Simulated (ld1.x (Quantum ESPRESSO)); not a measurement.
## Building the ultrasoft potential for uranium (PBEsol, scalar-relativistic).

```json
{
 "Element": "uranium (U)",
 "Generator": "ld1.x (Quantum ESPRESSO) 7.5",
 "Type": "ultrasoft",
 "Functional": "PBEsol",
 "Relativity": "scalar-relativistic",
 "Frozen core": "[Xe] 4f14 5d10",
 "Valence charge": "14",
 "Reference configuration": "5f3 6s2 6p6 6d1 7s2 7p0",
 "Partial waves": "6s (bound): rcut 2.15, rcutus 2.65 bohr; 7s (bound): rcut 2.15, rcutus 2.65 bohr; 6p (bound): rcut 2.75, rcutus 3.45 bohr; 7p (bound, empty): rcut 2.75, rcutus 3.45 bohr; 6d (bound): rcut 3.55, rcutus 4.70 bohr; 6d channel at 0.3 Ry: rcut 3.55, rcutus 4.70 bohr; 5f (bound): rcut 1.00, rcutus 1.30 bohr; 5f channel at 0.05 Ry: rcut 1.00, rcutus 1.30 bohr",
 "Local potential": "all-electron potential smoothed inside 1.00 bohr (lloc = -1)",
 "Core correction": "none",
 "Augmentation charge": "PSQ, inside the norm-conserving radii"
}
```

All-electron outer shells of the reference configuration (PBEsol, scalar-relativistic, ld1.x):

```csv
shell,level (eV),outermost node (bohr),outermost maximum (bohr)
5p,-207.13,0.41,0.71
5d,-98.94,0.43,0.80
6s,-47.92,0.78,1.35
6p,-23.26,0.89,1.61
7s,-4.27,1.75,3.46
5f,-3.36,0.44,1.07
6d,-2.35,1.07,2.41
7p,-1.13,2.22,4.91
```

Calculated quality:

```
Configuration tests                       : test run stopped at test 1 of 7 (negative rho)
Lowest eigenvalue of the overlap operator : -4.12 (d channel); it is negative, so in a basis up to 400 Ry S is not positive definite and the file is unfit for use
Density cutoff estimated by the generator : 679 Ry
```

The ghost test of this file was not conclusive. Its overlap operator is not positive definite in a basis up to 400 Ry (lowest eigenvalue s -0.08, p -1.20, d -4.12), so the file is unfit for use: the generalised eigenproblem breaks down once the basis is large enough, and its test numbers describe a broken file.

Generation and tests took about 2.7 s on one core of a shared server CPU.
